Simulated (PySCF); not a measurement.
## Spinor energies of Po⁶⁸⁺ (polonium, charge +68)

Start: [Ne] 3s2 3p4; 3p1/2 filled at m_j = -1/2, +1/2; 3p3/2 filled at m_j = +1/2, +3/2. Calculated with PySCF 2.14 in an uncontracted even-tempered set (17 s from 24 bohr⁻², ratio 2.4; 15 p from 31 bohr⁻², ratio 2.4; 4 d from 110 bohr⁻², ratio 2.6; 4 f from 160 bohr⁻², ratio 2.6): generalised Hartree-Fock with the X2C-1e Hamiltonian and a Gaussian nucleus; one run each with spin-orbit coupling (SO) switched off, then screened by Boettger's factors.

| spinor shell | electrons | ε, spin-free (eV) | ε, screened SO (eV) | weight of nominal j (screened SO) | rms radius, screened SO (bohr) |
| --- | --- | --- | --- | --- | --- |
| 1s1/2 | 2 | -99462.6 | -99408.4 | 1.000 | 0.0175 |
| 2s1/2 | 2 | -22647.7 | -22627.6 | 1.000 | 0.0698 |
| 2p1/2 | 2 | -20182.6 | -22002.8 | 1.000 | 0.0588 |
| 3s1/2 | 2 | -9005.1 | -8998.0 | 1.000 | 0.169 |
| 3p1/2 | 2 | -8294.9 | -8763.4 | 1.000 | 0.159 |
| 3p3/2 | 2 | -8294.9 | -8106.8 | 1.000 | 0.173 |

Task: Where does 2p3/2 lie, and what is the 2p spin-orbit splitting (screened SO)?

Result: At -19482.4 eV, 2520.4 eV above 2p1/2.

| quantity | spin-free | screened SO |
| --- | --- | --- |
| E (hartree) | -16641.00190 | -16697.42092 |
| M_J | 2 | 2 |
| ⟨J²⟩ | 6.000 | 6.001 |
| ⟨L²⟩ | 2.000 | 3.352 |
| ⟨S²⟩ | 2.000 | 1.422 |

Each row is a mean over spinors that exchange with the open shell spreads.

Breit and QED terms are absent; they matter most for the inner s and p1/2 levels.

Densities and radii are taken from the X2C orbitals without a picture-change correction, which distorts them close to the nucleus.

Without spin-orbit coupling the j labels of p, d and f shells carry no meaning; the spin-free column gives the mean over the occupied spinors of each nl shell.

Time and hardware: of two timed runs behind this, the shorter needed 4.5 s of wall time and the longer 8.4 s, on one thread of Arm Neoverse V1. The hosts were shared with other jobs, which can slow a run. Work shared with other runs, such as the integrals, isn't counted.
